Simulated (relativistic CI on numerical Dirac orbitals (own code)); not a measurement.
**Line list: Electric-dipole lines, Hs LIX**

Calculated at this level of theory: Dirac-Coulomb-Breit CI, separate exchange-only KLI orbitals for each configuration, model QED (radiative potential, 1s self-energy scaled to tabulated hydrogen-like ionisation energies), unscaled Slater integrals (own radial code, finite nucleus).

Configurations in the expansion (outside the closed core [Ar] 3d10): 4s2 4p6 4d10 4f4, 4s2 4p6 4d10 4f3 5s, 4s2 4p5 4d10 4f5, 4s2 4p6 4d10 4f2 5s2, 4s 4p6 4d10 4f5, 4s2 4p6 4d10 4f2 5s 5p, 4s2 4p6 4d10 4f3 5d, 4s2 4p6 4d9 4f3 5s2, 4s2 4p6 4d10 4f2 5p2, 4s2 4p6 4d10 4f3 6s. Levels of other configurations are missing.

```csv
λ vac (Å),Lower,Upper,A (s⁻¹),gf,Branching (%)
16.062,4s2 4p6 4d10 4f4 3H_4 [1],4s2 4p6 4d10 4f3 5s 3F°_3 [178],8.82e+04,2.39e-08,0.0
16.218,4s2 4p6 4d10 4f4 3F_2 [2],4s2 4p6 4d10 4f3 5s 3F°_2 [177],3.96e+05,7.81e-08,0.3
16.254,4s2 4p6 4d10 4f4 5I_4 [5],4s2 4p6 4d10 4f3 5s 1F°_3 [189],6.16e+04,1.71e-08,0.0
16.278,4s2 4p6 4d10 4f4 5I_4 [5],4s2 4p6 4d10 4f3 5s 3F°_4 [188],6.49e+04,2.32e-08,0.0
16.297,4s2 4p6 4d10 4f4 3H_4 [1],4s2 4p6 4d10 4f3 5s 3G°_3 [175],4.43e+05,1.24e-07,0.2
16.307,4s2 4p6 4d10 4f4 3H_4 [1],4s2 4p6 4d10 4f3 5s 3F°_4 [174],1.66e+05,5.97e-08,0.1
16.378,4s2 4p6 4d10 4f4 3H_4 [1],4s2 4p6 4d10 4f3 5s 3G°_4 [173],5.86e+04,2.12e-08,0.0
16.440,4s2 4p6 4d10 4f4 3H_4 [1],4s2 4p6 4d10 4f3 5s 3D°_3 [171],9.07e+04,2.57e-08,0.0
16.478,4s2 4p6 4d10 4f4 3H_4 [1],4s2 4p6 4d10 4f3 5s 5D°_4 [170],4.66e+04,1.71e-08,0.0
16.676,4s2 4p6 4d10 4f4 3F_2 [2],4s2 4p6 4d10 4f3 5s 3F°_2 [169],7.12e+04,1.49e-08,0.1
16.681,4s2 4p6 4d10 4f4 3F_2 [2],4s2 4p6 4d10 4f3 5s 3F°_3 [168],2.53e+05,7.40e-08,0.2
16.713,4s2 4p6 4d10 4f4 3F_2 [2],4s2 4p6 4d10 4f3 5s 3D°_1 [167],2.29e+05,2.88e-08,0.2
16.786,4s2 4p6 4d10 4f4 3F_2 [2],4s2 4p6 4d10 4f3 5s 3P°_1 [161],1.26e+05,1.60e-08,0.1
16.826,4s2 4p6 4d10 4f4 5I_4 [5],4s2 4p6 4d10 4f3 5s 3F°_3 [178],3.08e+05,9.15e-08,0.2
16.902,4s2 4p6 4d10 4f4 3F_2 [2],4s2 4p6 4d10 4f3 5s 3S°_1 [153],3.94e+05,5.06e-08,0.4
16.934,4s2 4p6 4d10 4f4 3F_2 [2],4s2 4p6 4d10 4f3 5s 5S°_2 [152],1.71e+05,3.67e-08,0.5
17.088,4s2 4p6 4d10 4f4 3P_0 [3],4s2 4p6 4d10 4f3 5s 3D°_1 [167],2.07e+05,2.72e-08,0.2
17.115,4s2 4p6 4d10 4f4 3F_2 [2],4s2 4p6 4d10 4f3 5s 3D°_3 [142],1.09e+05,3.35e-08,0.1
```

Terms are leading LS components. Brackets give the number of a level in order of energy, since labels repeat. The list gives strong lines, with weight on those to low levels, without lines whose two gauges differ by over a factor of 2.5, among the lowest 200 of 2929 levels, so that lines to higher ones, which can be the strongest, are missing. Levels whose partners in the same complex of configurations lie outside the list can be far off, and so can their lines. Rates are taken at the computed energies, electric ones in the length gauge.

At this charge energies of transitions that change n are usually good to better than 1 %, and those within a shell (Δn = 0) to a few per cent.

LS names give the leading component of a level, which can be under half, so a name can repeat, a term be missing and a line seem to break the LS rules.

Cost: the calculation behind this took 1.4 s (wall time) on one thread (processor not recorded).
